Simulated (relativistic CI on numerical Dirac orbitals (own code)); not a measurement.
Forbidden lines of Mc58+

Calculated at this level of theory: Dirac-Coulomb-Breit CI, orbitals from a KLI potential per configuration, QED by a radiative potential, unscaled Slater integrals (own radial code, finite nucleus).

Configuration list (outside the closed core [Ar] 3d10): 4s2 4p6 4d10 4f11, 4s2 4p6 4d9 4f12, 4s2 4p6 4d8 4f13, 4s2 4p6 4d10 4f10 5s, 4s2 4p6 4d10 4f9 5s2, 4s2 4p5 4d10 4f12, 4s2 4p6 4d10 4f10 5p, 4s2 4p6 4d9 4f10 5s2, 4s2 4p4 4d10 4f13, 4s 4p6 4d10 4f12, 4s2 4p5 4d9 4f13, 4p6 4d10 4f13, 4s 4p6 4d9 4f13, 4s 4p5 4d10 4f13, 4s 4p6 4d10 4f11 5s, 4p6 4d10 4f12 5s. Levels of other configurations are missing.

```csv
λ vac (nm),Lower,Upper,Type,A (s⁻¹),log gf
17.827,4s2 4p6 4d10 4f11 2D°_5/2 [5],4s2 4p6 4d10 4f11 2F°_5/2 [24],M1,1.63e+05,-5.33
19.106,4s2 4p6 4d10 4f11 2F°_7/2 [6],4s2 4p6 4d10 4f11 2F°_5/2 [24],M1,1.70e+05,-5.25
23.817,4s2 4p6 4d10 4f11 4I°_15/2 [1],4s2 4p6 4d10 4f11 2K°_15/2 [11],M1,5.46e+05,-4.13
23.911,4s2 4p6 4d10 4f11 2F°_7/2 [6],4s2 4p6 4d10 4f11 2G°_7/2 [23],M1,1.81e+05,-4.91
24.303,4s2 4p6 4d10 4f11 2H°_11/2 [3],4s2 4p6 4d10 4f11 2I°_11/2 [17],M1,3.44e+05,-4.44
24.728,4s2 4p6 4d10 4f11 2H°_9/2 [8],4s2 4p6 4d10 4f11 2G°_7/2 [29],M1,4.23e+05,-4.51
25.128,4s2 4p6 4d10 4f11 2G°_9/2 [2],4s2 4p6 4d10 4f11 4G°_9/2 [13],M1,6.91e+04,-5.18
25.830,4s2 4p6 4d10 4f11 2P°_3/2 [4],4s2 4p6 4d10 4f11 2P°_1/2 [15],M1,5.22e+05,-4.98
26.154,4s2 4p6 4d10 4f11 4F°_7/2 [10],4s2 4p6 4d10 4f11 4F°_5/2 [27],M1,1.34e+06,-4.08
26.572,4s2 4p6 4d10 4f11 4S°_3/2 [12],4s2 4p6 4d10 4f11 4F°_3/2 [28],M1,1.10e+06,-4.33
26.663,4s2 4p6 4d10 4f11 2H°_11/2 [3],4s2 4p6 4d10 4f11 4G°_9/2 [13],M1,7.88e+05,-4.08
26.669,4s2 4p6 4d10 4f11 4I°_13/2 [7],4s2 4p6 4d10 4f11 4I°_11/2 [25],M1,1.92e+06,-3.61
26.980,4s2 4p6 4d10 4f11 2P°_3/2 [4],4s2 4p6 4d10 4f11 2D°_5/2 [14],M1,3.70e+05,-4.62
27.391,4s2 4p6 4d10 4f11 2G°_9/2 [2],4s2 4p6 4d10 4f11 4F°_7/2 [10],M1,9.26e+05,-4.08
27.755,4s2 4p6 4d10 4f11 2H°_9/2 [8],4s2 4p6 4d10 4f11 4I°_9/2 [26],M1,8.91e+05,-3.99
27.783,4s2 4p6 4d10 4f11 2G°_9/2 [2],4s2 4p6 4d10 4f11 2H°_11/2 [9],M1,1.38e+05,-4.72
28.102,4s2 4p6 4d10 4f11 2D°_5/2 [5],4s2 4p6 4d10 4f11 4D°_7/2 [21],M1,3.30e+05,-4.50
28.127,4s2 4p6 4d10 4f11 2D°_5/2 [5],4s2 4p6 4d10 4f11 2F°_5/2 [20],M1,2.30e+05,-4.79
28.681,4s2 4p6 4d10 4f11 4I°_15/2 [1],4s2 4p6 4d10 4f11 4I°_13/2 [7],M1,1.27e+06,-3.66
28.739,4s2 4p6 4d10 4f11 2D°_5/2 [5],4s2 4p6 4d10 4f11 4D°_3/2 [19],M1,9.08e+05,-4.35
28.761,4s2 4p6 4d10 4f11 2H°_11/2 [9],4s2 4p6 4d10 4f11 4I°_9/2 [26],M1,6.13e+05,-4.12
28.790,4s2 4p6 4d10 4f11 2G°_9/2 [2],4s2 4p6 4d10 4f11 2H°_9/2 [8],M1,6.11e+05,-4.12
28.870,4s2 4p6 4d10 4f11 2D°_5/2 [14],4s2 4p6 4d10 4f11 4F°_3/2 [28],M1,4.36e+05,-4.66
29.353,4s2 4p6 4d10 4f11 2P°_3/2 [4],4s2 4p6 4d10 4f11 4S°_3/2 [12],M1,7.74e+05,-4.40
29.671,4s2 4p6 4d10 4f11 2H°_11/2 [3],4s2 4p6 4d10 4f11 2H°_11/2 [9],M1,2.69e+05,-4.37
30.823,4s2 4p6 4d10 4f11 2H°_11/2 [3],4s2 4p6 4d10 4f11 2H°_9/2 [8],M1,2.72e+05,-4.41
31.417,4s2 4p6 4d10 4f11 2F°_7/2 [6],4s2 4p6 4d10 4f11 4D°_7/2 [21],M1,2.42e+05,-4.54
31.448,4s2 4p6 4d10 4f11 2F°_7/2 [6],4s2 4p6 4d10 4f11 2F°_5/2 [20],M1,6.55e+05,-4.23
31.855,4s2 4p6 4d10 4f11 2H°_11/2 [9],4s2 4p6 4d10 4f11 4I°_11/2 [25],M1,1.51e+05,-4.56
38.469,4s2 4p6 4d10 4f11 2F°_7/2 [6],4s2 4p6 4d10 4f11 4G°_9/2 [13],M1,1.23e+05,-4.57
```

Terms are leading LS components. Brackets give the number of a level in order of energy, since labels repeat. The list gives strong lines, with weight on those to low levels, among the lowest 200 of 2710 levels, so that lines to higher ones, which can be the strongest, are missing. Levels whose partners in the same complex of configurations lie outside the list can be far off, and so can their lines. Rates are taken at the computed energies, electric ones in the length gauge.

At this charge energies of transitions that change n are usually good to better than 1 %, and those within a shell (Δn = 0) to a few per cent.

(1) From the table, what is the radiative lifetime of 4s2 4p6 4d10 4f11 4G°_9/2?

Results:

(1) The listed rates from this level add up to about 9.80e+05 s⁻¹, 100 % of its decay; with all channels τ = 1.02e-06 s.

LS names give the leading component of a level, which can be under half, so a name can repeat, a term be missing and a line seem to break the LS rules.

The run behind this took 2.9 s of wall time on one thread (processor not recorded).
